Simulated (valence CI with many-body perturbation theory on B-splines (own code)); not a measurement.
Th⁸⁵⁺: electric-dipole lines

Calculated by configuration interaction combined with many-body perturbation theory (CI+MBPT): three valence electrons over a frozen Dirac-Fock core [He], radial functions for each j: 11 s, 11 p, 10 d, 8 f, 5 g, 2 h, with the one-electron correlation potential Σ1 (screened to all orders), the two-electron term Σ2, the three-electron term Σ3, Breit, model QED; selected single and double excitations, second order for the rest, scaled by the run's own slope (own B-spline code, finite nucleus).

The last digits are not significant, and no measured levels were compared; by estimate large intervals hold to a few tenths of a per cent, small ones and those within an open d or f shell to about a per cent.

Lines 1 to 50 of 567 in falling wavelength, among levels below 26590 eV, chosen from the strongest by gf and those to the six lowest levels. Wavelengths and rates use the calculated energies. Electric multipoles are in the length gauge, E1 and E2 with the static RPA response of the core. Weak lines are less certain than strong ones. Lines between different terms over intervals too small for the method are left out, as are lines whose strength nearly cancels. The highest levels of a list are the least certain.

Levels are named by their leading jj configuration (3d3/2^4 stands for four electrons in 3d with j = 3/2), which in mixed levels can hold well under half, so a name can repeat and another be missing. Letters in brackets count levels of one name in rising energy.

```
λ vac (nm)                          Upper                          Lower   A (s⁻¹)  log gf  Branch %
     43.13         (2s 2p1/2 5g7/2) J=9/2         (2s 2p1/2 5f5/2) J=7/2  7.30e+08   -0.69       0.0
     38.98          (2p1/2^2 5f7/2) J=7/2          (2p1/2^2 5d5/2) J=5/2  1.76e+09   -0.49       0.0
     37.73         (2s 2p1/2 5f7/2) J=5/2         (2s 2p1/2 5d5/2) J=3/2  1.72e+09   -0.66       0.0
     37.58     (2s 2p1/2 5f7/2) J=7/2 [b]     (2s 2p1/2 5d5/2) J=5/2 [b]  1.80e+09   -0.52       0.0
     37.28     (2s 2p1/2 5f7/2) J=7/2 [a]     (2s 2p1/2 5d5/2) J=5/2 [a]  1.99e+09   -0.48       0.0
     36.90         (2s 2p1/2 5f7/2) J=9/2         (2s 2p1/2 5d5/2) J=7/2  2.07e+09   -0.37       0.0
     35.57             (2s^2 5f7/2) J=7/2             (2s^2 5d5/2) J=5/2  2.31e+09   -0.46       0.0
     19.21         (2s 2p1/2 5f5/2) J=3/2         (2s 2p1/2 5d3/2) J=1/2  1.02e+10   -0.65       0.0
     19.05     (2s 2p1/2 5f5/2) J=5/2 [b]     (2s 2p1/2 5d3/2) J=3/2 [b]  1.16e+10   -0.42       0.0
     18.87          (2p1/2^2 5f5/2) J=5/2          (2p1/2^2 5d3/2) J=3/2  1.44e+10   -0.34       0.0
     18.67     (2s 2p1/2 5f5/2) J=5/2 [a]     (2s 2p1/2 5d3/2) J=3/2 [a]  1.47e+10   -0.34       0.0
     18.62         (2s 2p1/2 4f7/2) J=9/2         (2s 2p1/2 4d5/2) J=7/2  4.50e+09   -0.63       0.0
     18.61             (2s^2 5f5/2) J=5/2             (2s^2 5d3/2) J=3/2  1.49e+10   -0.33       0.0
     18.46         (2s 2p1/2 5f5/2) J=7/2         (2s 2p1/2 5d3/2) J=5/2  1.52e+10   -0.21       0.0
     18.11             (2s^2 4f7/2) J=7/2             (2s^2 4d5/2) J=5/2  4.88e+09   -0.72       0.0
     17.25          (2p1/2^2 5d5/2) J=5/2          (2p1/2^2 5p3/2) J=3/2  2.44e+10   -0.18       0.0
     17.25         (2s 2p1/2 5d5/2) J=7/2         (2s 2p1/2 5p3/2) J=5/2  2.43e+10   -0.06       0.0
     17.10     (2s 2p1/2 5d5/2) J=5/2 [a]     (2s 2p1/2 5p3/2) J=3/2 [a]  2.48e+10   -0.18       0.0
     17.05     (2s 2p1/2 5d5/2) J=5/2 [b]     (2s 2p1/2 5p3/2) J=3/2 [b]  2.13e+10   -0.25       0.0
     16.86             (2s^2 5d5/2) J=5/2             (2s^2 5p3/2) J=3/2  2.56e+10   -0.18       0.0
     16.84         (2s 2p1/2 5d5/2) J=3/2         (2s 2p1/2 5p3/2) J=1/2  1.97e+10   -0.47       0.0
     9.882     (2s 2p1/2 4f5/2) J=5/2 [b]     (2s 2p1/2 4d3/2) J=3/2 [b]  2.29e+10   -0.70       0.0
     9.796          (2p1/2^2 4f5/2) J=5/2          (2p1/2^2 4d3/2) J=3/2  2.88e+10   -0.60       0.0
     9.595     (2s 2p1/2 4f5/2) J=5/2 [a]     (2s 2p1/2 4d3/2) J=3/2 [a]  3.00e+10   -0.61       0.0
     9.564             (2s^2 4f5/2) J=5/2             (2s^2 4d3/2) J=3/2  3.06e+10   -0.60       0.0
     9.469         (2s 2p1/2 4f5/2) J=7/2         (2s 2p1/2 4d3/2) J=5/2  3.17e+10   -0.47       0.0
     8.849         (2s 2p1/2 4d5/2) J=7/2         (2s 2p1/2 4p3/2) J=5/2  6.57e+10   -0.21       0.0
     8.798          (2p1/2^2 4d5/2) J=5/2          (2p1/2^2 4p3/2) J=3/2  6.76e+10   -0.33       0.0
     8.733         (2s 2p1/2 4d5/2) J=3/2         (2s 2p1/2 4p3/2) J=1/2  4.93e+10   -0.65       0.0
     8.725     (2s 2p1/2 4d5/2) J=5/2 [a]     (2s 2p1/2 4p3/2) J=3/2 [a]  6.80e+10   -0.33       0.0
     8.689             (2s^2 4d5/2) J=5/2             (2s^2 4p3/2) J=3/2  6.77e+10   -0.34       0.0
     8.652     (2s 2p1/2 4d5/2) J=5/2 [b]     (2s 2p1/2 4p3/2) J=3/2 [b]  5.95e+10   -0.40       0.0
     5.229     (2s 2p1/2 5d3/2) J=3/2 [b]     (2s 2p1/2 5p1/2) J=1/2 [b]  3.86e+11   -0.20       0.0
     5.209         (2s 2p1/2 5d3/2) J=1/2     (2s 2p1/2 5p1/2) J=1/2 [b]  6.16e+11   -0.30       0.1
     5.158          (2p1/2^2 5d3/2) J=3/2          (2p1/2^2 5p1/2) J=1/2  7.31e+11    0.07       0.2
     5.146             (2s^2 5d3/2) J=3/2             (2s^2 5p1/2) J=1/2  7.19e+11    0.06       0.1
     5.144     (2s 2p1/2 5d3/2) J=3/2 [a]     (2s 2p1/2 5p1/2) J=1/2 [a]  7.28e+11    0.06       0.1
     5.137         (2s 2p1/2 5d3/2) J=5/2         (2s 2p1/2 5p1/2) J=3/2  7.35e+11    0.24       0.2
     5.078     (2s 2p1/2 5d3/2) J=3/2 [b]         (2s 2p1/2 5p1/2) J=3/2  3.33e+11   -0.29       0.0
     5.013         (2s 2p1/2 5p3/2) J=1/2        (2s 2p1/2 5s) J=1/2 [b]  7.46e+11   -0.25       0.2
     5.005     (2s 2p1/2 5p3/2) J=3/2 [b]        (2s 2p1/2 5s) J=1/2 [b]  4.80e+11   -0.14       0.1
     4.964          (2p1/2^2 5p3/2) J=3/2             (2p1/2^2 5s) J=1/2  8.90e+11    0.12       0.3
     4.945             (2s^2 5p3/2) J=3/2                (2s^2 5s) J=1/2  8.59e+11    0.10       0.7
     4.941     (2s 2p1/2 5p3/2) J=3/2 [a]        (2s 2p1/2 5s) J=1/2 [a]  8.89e+11    0.11       0.4
     4.931         (2s 2p1/2 5p3/2) J=5/2            (2s 2p1/2 5s) J=3/2  9.05e+11    0.30       0.8
     4.921     (2s 2p1/2 5p3/2) J=3/2 [b]            (2s 2p1/2 5s) J=3/2  3.80e+11   -0.26       0.1
     3.886         (2s 2p1/2 2p3/2) J=5/2             (2s^2 2p3/2) J=3/2  1.36e+10   -1.73      77.2
     3.749          (2p1/2^2 3d5/2) J=5/2          (2p1/2^2 3p3/2) J=3/2  2.19e+11   -0.56       0.0
     3.734     (2s 2p3/2 3d5/2) J=7/2 [a]     (2s 2p3/2 3p3/2) J=5/2 [a]  1.33e+11   -0.65       0.0
     3.724  (2p1/2 2p3/2 3d5/2) J=7/2 [b]  (2p1/2 2p3/2 3p3/2) J=5/2 [b]  1.43e+11   -0.62       0.0
```

Question: How does gf follow from A for the line at 8.725 nm?

Answer: gf = 1.4992 × (2J+1)_upper × A / σ², with σ = 1146095 cm⁻¹ and 2J+1 = 6: gf = 0.466.

Time and hardware: the calculation behind this took 94 s of wall time on one thread of Arm Neoverse V1. The host was shared with other jobs, which can slow a run.
